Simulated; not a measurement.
Exchange energies: the exact (Fock) value of the Kohn-Sham orbitals and density-functional approximations, as 100 (|E| - |E exact|)/|E exact|, negative where the magnitude is too small. Species: Lr2+ [Rn] 5f14 7s1; Np25+ [Xe] 4f14. Calculated with a radial shooting solver on a logarithmic mesh with Libxc functionals: non-relativistic Kohn-Sham, LDA (Slater exchange, Perdew-Wang correlation), spin-polarised, spherical densities, point nucleus. Every spin shell is full or empty, so the densities are truly spherical. Functionals are evaluated on that one density, not self-consistently.

functional           Lr2+     Np25+
exact (hartree)  -519.379  -415.213
LDA                 -3.35     -3.75
PW91                +0.07     +0.01
SOGGA               -1.59     -1.79
B86b                +0.01     -0.03
revTPSS             -0.85     -0.93
r2SCAN              -0.22     -0.23
MS2                 -0.65     -0.71
MVS                 +0.04     +0.01

Of two timed runs behind this, the shorter took 0.17 s of wall time and the longer 0.25 s, on one thread (processor not recorded).
